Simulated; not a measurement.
Reactions of CH5FGeS, SMILES `F[CH2][GeH2][SH]`.

Calculated with an electronic-structure code (gas phase, PBE0-D4/def2-TZVP geometries, no zero-point term in ΔE). CCSD(T)/CBS is the MP2 limit (def2-TZVPP, def2-QZVPP) plus CCSD(T) − MP2 in def2-TZVPP, frozen cores. This one scheme is used for every species, atoms too. DFT in def2-TZVPP. No spin–orbit coupling; open shells (•) take unrestricted orbitals. Spin–orbit coupling would lower the free atoms: a little for C, F, S; clearly for Ge. Bonds to Ge are less sure, by a few kJ/mol each and by 10 to 20 or more in all where they break to atoms, as the def2 sets lack core-valence functions. Scalar relativity is left out up to krypton. Each species was taken in one conformer, which may not be the lowest.

```
                                                                  reaction  CCSD(T)/CBS(def2) (kJ/mol)
   `F[CH2][GeH2][SH]` + `OB(F)O[SiH3]` → `[SiH3][O][GeH2][SH]` + `OB(F)CF`                          49
                         `F[CH2][GeH2][SH]` + H–F → `[F][GeH2][SH]` + `CF`                         -84
                      `F[CH2][GeH2][SH]` + CH₃OH → `C[O][GeH2][SH]` + `CF`                           ?
                    `F[CH2][GeH2][SH]` + GeH₄ → `F[CH2][GeH2][GeH3]` + H₂S                           ?
`F[CH2][GeH2][SH]` + `[NH2][GeH2][OH]` → `[OH][GeH2][NH]CF` + `[SH][GeH3]`                           ?
                      `F[CH2][GeH2][SH]` + NH₃ → `[NH2][GeH2][CH2]F` + H₂S                          47
                            `F[CH2][GeH2][SH]` → C• + F• + Ge• + 5 H• + S•                        2849
                        `F[CH2][GeH2][SH]` + H₂O → `[OH][GeH2][SH]` + `CF`                         -56
                         `F[CH2][GeH2][SH]` + H₂ → `[CH3][GeH2][SH]` + H–F                        -138
                       `F[CH2][GeH2][SH]` + HCl → `F[CH2][GeH2][Cl]` + H₂S                         -23
```

Q: Fill in the missing values. (Best estimate.)

A: The calculation gave: `F[CH2][GeH2][SH]` + CH₃OH → `C[O][GeH2][SH]` + `CF`: -62.5 kJ/mol; `F[CH2][GeH2][SH]` + GeH₄ → `F[CH2][GeH2][GeH3]` + H₂S: +15.0 kJ/mol; `F[CH2][GeH2][SH]` + `[NH2][GeH2][OH]` → `[OH][GeH2][NH]CF` + `[SH][GeH3]`: -5.6 kJ/mol.

Largest T1 diagnostic: 0.012, for `OB(F)CF`.

Wall times of runs on species here (2 to 11 atoms): PBE0-D4/def2-TZVPP single point (23 runs), 0.05 to 6 s each on 2 to 4 threads; CCSD(T)/def2-QZVPP single point (10 runs), 0.15 to 87 s each on 2 threads, plus one NVIDIA H100 GPU for one of the runs; PBE0-D4/def2-TZVP relaxation (23 runs), 0.15 to 56 s each on 2 to 4 threads, plus one NVIDIA H100 GPU for 2 of the runs; PBE0-D4/def2-TZVP vibrational analysis (18 runs), 0.15 s to 4.2 min each on 2 to 4 threads. They ran on various AMD EPYC and Arm Neoverse processors (where recorded). Some hosts and some GPUs were shared with other jobs. The program was a development build.
